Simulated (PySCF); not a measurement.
NICS in rings of unrelated molecules.

Definitions: NICS(0) = −σiso at the ring centroid; NICS(1) = −σiso and NICS(1)zz = −σzz at ±1 Å along the ring normal z. Level: GIAO PBE0/pcSseg-1 (PySCF, non-relativistic, gas phase) on the GFN2-xTB geometries, one conformer each. Atom numbers follow the mapped SMILES.

Problem. Order these rings by mean NICS(1)zz, lowest (most negative) first (ppm).
A. ring C3–N4–N5–C6–C7–C10 in `[CH:1]#[C:2][c:3]1[n:4][n:5][cH:6][c:7]([CH2:8][CH3:9])[c:10]1[C:11]#[CH:12]`
B. ring C2–C3–C4 in `[CH3:1][C@@H:2]1[CH2:3][C@:4]12[C@@H:5]([F:6])[CH2:7][O:8][C@@H:9]2[F:10]`
C. ring C7–C8–C9–C10–C11–C12 in `[CH:1]#[C:2][CH2:3][n:4]1[n:5][cH:6][c:7]2[cH:8][cH:9][cH:10][cH:11][c:12]12`
D. ring C5–C6–N7–Si8–N9 in `[CH3:1][C:2]([CH3:3])([CH3:4])[C@H:5]1[CH2:6][NH:7][SiH2:8][NH:9]1`
E. ring C2–C3–C4–N5–N6 in `[CH3:1][C@H:2]1[CH2:3][CH2:4][NH:5][N:6]1[SiH:7]([CH3:8])[CH3:9]`
F. ring C2–P3–C4–O5–C6 in `[Cl:1][c:2]1[p:3][cH:4][o:5][c:6]1[CH:7]1[CH2:8][CH2:9]1`
G. ring C2–O3–C4–C5–C6 in `[CH3:1][C@:2]12[O:3][C@H:4]([CH2:5][C@H:6]1[F:7])[CH2:8][C@@H:9]2[F:10]`

Solution. C (-29.8), A (-24.0), F (-21.7), B (-20.3), E (-8.0), G (-5.5), D (-2.8).

```json
{"SMILES": "C#CCn1ncc2ccccc21", "ring": "6-membered carbocycle; formal bonds all aromatic", "NICS(0)": "-10.1", "NICS(1)": "-12.0", "NICS(1)zz": "-29.8", "HOMA": "0.93", "rms pucker (Å)": "0.00", "ring atoms with four or more neighbours": "0"}
{"SMILES": "C#Cc1nncc(CC)c1C#C", "ring": "6-membered ring with 2 N; formal bonds all aromatic", "NICS(0)": "-5.3", "NICS(1)": "-10.7", "NICS(1)zz": "-24.0", "HOMA": "0.95", "rms pucker (Å)": "0.00", "ring atoms with four or more neighbours": "0"}
{"SMILES": "Clc1pcoc1C1CC1", "ring": "5-membered ring with O and P; formal bonds all aromatic", "NICS(0)": "-11.0", "NICS(1)": "-10.1", "NICS(1)zz": "-21.7", "HOMA": "0.50", "rms pucker (Å)": "0.00", "ring atoms with four or more neighbours": "0"}
{"SMILES": "C[C@@H]1C[C@]12[C@@H](F)CO[C@@H]2F", "ring": "3-membered carbocycle; formal bonds all single", "NICS(0)": "-42.6", "NICS(1)": "-8.0", "NICS(1)zz": "-20.3", "HOMA": "–", "rms pucker (Å)": "0.00", "ring atoms with four or more neighbours": "3"}
{"SMILES": "C[C@H]1CCNN1[SiH](C)C", "ring": "5-membered ring with 2 N; formal bonds all single", "NICS(0)": "-7.4", "NICS(1)": "-4.1", "NICS(1)zz": "-8.0", "HOMA": "–", "rms pucker (Å)": "0.15", "ring atoms with four or more neighbours": "3"}
{"SMILES": "C[C@]12O[C@H](C[C@H]1F)C[C@@H]2F", "ring": "5-membered ring with O; formal bonds all single", "NICS(0)": "-6.8", "NICS(1)": "-4.4", "NICS(1)zz": "-5.5", "HOMA": "–", "rms pucker (Å)": "0.24", "ring atoms with four or more neighbours": "4"}
{"SMILES": "CC(C)(C)[C@H]1CN[SiH2]N1", "ring": "5-membered ring with 2 N and Si; formal bonds all single", "NICS(0)": "-7.8", "NICS(1)": "-3.0", "NICS(1)zz": "-2.8", "HOMA": "–", "rms pucker (Å)": "0.14", "ring atoms with four or more neighbours": "3"}
```

NICS(0) gives another order. The isotropic NICS(1) gives another order. HOMA uses Krygowski's 1993 parameters; it is left out where a ring has a four-coordinate atom, a triple bond, no multiple bond or a kind of bond without parameters. NICS(1) and NICS(1)zz are means over the two faces.

Cost: 7 timed runs behind this (PBE0/pcSseg-1 NMR shielding; inputs of 15 to 25 atoms) took 30 s to 3.7 min of wall time each (median 2.6 min), on one thread of AMD EPYC 9R45 or Intel Xeon at 2.5 GHz (where recorded). Some hosts were shared with other jobs, which can slow a run.
